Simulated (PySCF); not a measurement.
Compound: cis-PdH2(SMe2)2, C₄H₁₄PdS₂ (singlet state).
Geometry (PBE0-D3(BJ)/def2-SVP, Å), atoms numbered from 1 in this order:
```xyz
21
C4H14PdS2 angstrom
Pd     0.960    0.966   -0.040
H      2.456    1.248    0.262
H      1.218    2.450   -0.409
S     -1.390    0.888   -0.661
C     -1.924    2.576   -1.002
C     -2.277    0.571    0.880
H     -1.656    3.237   -0.167
H     -3.007    2.603   -1.196
H     -1.378    2.900   -1.897
H     -2.001    1.310    1.645
H     -3.363    0.580    0.709
H     -1.969   -0.426    1.225
S      0.925   -1.356    0.681
C      2.627   -1.873    0.966
C      0.541   -2.312   -0.802
H      3.249   -1.641    0.092
H      2.666   -2.947    1.204
H      2.990   -1.290    1.822
H      1.244   -2.072   -1.612
H      0.561   -3.390   -0.582
H     -0.472   -2.022   -1.116
```

Level of theory: TDDFT CAM-B3LYP/def2-SVPD, vertical, gas phase, core orbitals frozen in the response, def2 core potentials past Kr (PySCF 2.14.0, density-fitted response routines). Spin–orbit coupling is left out.

Ground-to-excited transition dipoles (e·a0, same axes as the geometry; the sign carries no meaning), for the states with f of 0.002 or more among the lowest 9:

```json
{"state": "S1", "E (hartree)": "0.1548", "μx": "0.298", "μy": "-0.291", "μz": "0.117"}
{"state": "S2", "E (hartree)": "0.1764", "μx": "0.096", "μy": "-0.077", "μz": "0.435"}
{"state": "S4", "E (hartree)": "0.1836", "μx": "-0.336", "μy": "0.359", "μz": "0.714"}
{"state": "S5", "E (hartree)": "0.1898", "μx": "0.321", "μy": "-0.308", "μz": "0.342"}
{"state": "S7", "E (hartree)": "0.1992", "μx": "-0.415", "μy": "0.411", "μz": "-0.045"}
{"state": "S8", "E (hartree)": "0.2028", "μx": "0.216", "μy": "0.225", "μz": "-0.008"}
{"state": "S9", "E (hartree)": "0.2093", "μx": "-0.303", "μy": "0.293", "μz": "-0.212"}
```

(1) Work out the oscillator strengths.

(2) The point group is C2. Which irreducible representation does each state belong to?

(3) Which bond between heavy atoms lies closest to the direction of the S4 transition dipole?

(4) What angle do the transition dipoles of S1 and S5 make?

(5) What peak molar absorption coefficient would the strongest computed level give as a lone Gaussian band 0.3 eV wide at half height?

Results:

(1) f = (2/3) ΔE |μ|² with ΔE in hartree (27.2114 eV).

| state | \|μ\|² (au) | \|μ\| (D) | f |
| --- | --- | --- | --- |
| S1 | 0.187 | 1.10 | 0.019 |
| S2 | 0.204 | 1.15 | 0.024 |
| S4 | 0.752 | 2.20 | 0.092 |
| S5 | 0.315 | 1.43 | 0.040 |
| S7 | 0.344 | 1.49 | 0.046 |
| S8 | 0.097 | 0.79 | 0.013 |
| S9 | 0.223 | 1.20 | 0.031 |

(2) Polarised along the twofold axis, so A: S8. Polarised across the twofold axis, so B: S1, S2, S4, S5, S7 and S9.

(3) S4–C6 and S13–C15, at 35° from it; next S13–C14 and S4–C5 at 69°.

(4) |cos θ| = |μa·μb| / (|μa| |μb|) = 0.93, so θ ≈ 22° (taken between 0 and 90°, since the signs are arbitrary).

(5) ε(max) = 2.175×10⁸ f / FWHM, with the width in cm⁻¹. S4: 2.175×10⁸ × 0.0921 / 2420 ≈ 8300 L mol⁻¹ cm⁻¹.

Cost: the TDDFT CAM-B3LYP/def2-SVPD run behind this (21 atoms in its input) took 4.2 min on one thread (processor not recorded).
